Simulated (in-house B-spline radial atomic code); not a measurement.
## RPA and G0W0 on PBE0: Cm3+

Configuration [Rn] 5f7, highest spin, mean-field start PBE0. Computed with an all-electron radial atomic-structure program (B-spline basis): all electrons, scalar-relativistic (spin-free one-electron X2C), finite nucleus, each spin shell either full or empty, empty states to l = 9 with an (l + 1/2)⁻⁴ tail; G0W0 by contour deformation at full frequency.

Without the two-electron picture change, the correlation of inner shells comes somewhat too large for so heavy an element.

Command:
```bash
python run_gw.py task.json out
```
Settings (radii: box in bohr, nucleus in fm):
```
Z                        96
electrons                93
configuration            [Rn] 5f7
hamiltonian              x2c
method                   pbe0
lmax                     9
rms_radius               5.81532
spin_polarised           True
box_radius               14.14
intervals                67
```

Cost of the run: 18 s on 1 thread of Arm Neoverse N1 (shared host).

Energies (hartree):

```json
{"term": "mean-field total", "value": "-31234.78547"}
{"term": "Hartree-Fock functional on these orbitals", "value": "-31226.31017"}
{"term": "direct second order", "value": "-9.7704"}
{"term": "second-order exchange", "value": "2.4199"}
{"term": "SOSEX correction", "value": "2.2753"}
```

What is the RPA correlation energy, and what remains with SOSEX?

RPA gives -8.6058 hartree (-2.52 eV per electron); RPA + SOSEX gives -6.3305, and the second-order doubles -7.3505 hartree (no singles). SOSEX takes back 26 % of the RPA value.

Quasi-particle levels (eV):

```csv
level,occupied,mean field,Σx - vxc,Σc,QP weight,G0W0
5f up,yes,-34.33,-5.76,?,?,?
6p down,yes,-49.77,-3.71,-1.15,0.943,-54.63
5f down,no,-24.876,10.45,-6.35,0.921,-20.781
```

G0W0 = mean field + (Σx - vxc) + Σc, with Σc (partial-wave tail included) taken at the quasi-particle energy. Only the outer levels were computed. Levels of low weight are left out.

Where does G0W0 put 5f up?

At -39.52 eV, with Σc = 0.57 eV and a quasi-particle weight of 0.922. The tabulated removal energy is 37.7 ± 0.4 eV (NIST, semi-empirical); the calculation leaves out spin-orbit coupling, Breit and QED terms, and what these don't explain is the method's own error.
